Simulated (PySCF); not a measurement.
**Question.** What does the PBE0-D3(BJ)/def2-TZVP structure of `Fc1cccnc1` (3-fluoropyridine) look like in three dimensions?

**Answer.** 
```
atom  x, y, z in Å
F1     2.5198    0.3972    0.3114
C2     1.2206    0.1205    0.1714
C3     0.3537    1.0936   -0.2778
C4    -0.9803    0.7415   -0.4017
C5    -1.3661   -0.5498   -0.0726
N6    -0.5195   -1.4776    0.3597
C7     0.7589   -1.1472    0.4804
H8     0.7192    2.0844   -0.5184
H9    -1.7119    1.4604   -0.7495
H10   -2.4051   -0.8517   -0.1606
H11    1.4517   -1.9053    0.8334
```

Any rigid rotation of these coordinates is as good. Atoms count from 1 in this order. The 7 heavy atoms lie in one plane (0.000 Å rms). The 6-membered ring C2–C3–C4–C5–N6–C7 has internal angles of 117.1° to 123.4°; it is planar, 0.00 Å rms from its mean plane, widest ring torsion 0°.

Bonds between heavy atoms (Å): F1–C2 1.336, C2–C3 1.379, C3–C4 1.385, C4–C5 1.387, C5–N6 1.328, N6–C7 1.326, C2–C7 1.384.

Method used: PySCF, PBE0-D3(BJ)/def2-TZVP geometry optimisation, gas phase.

Point group: Cs (every atom within 0.08 Å of its image). Stationary, but not proved a minimum.

Time: 2.7 min wall; peak memory 1.2 GiB. Hardware: one thread, Arm Neoverse V2 (aarch64), shared host. That covers the optimisation of the geometry.
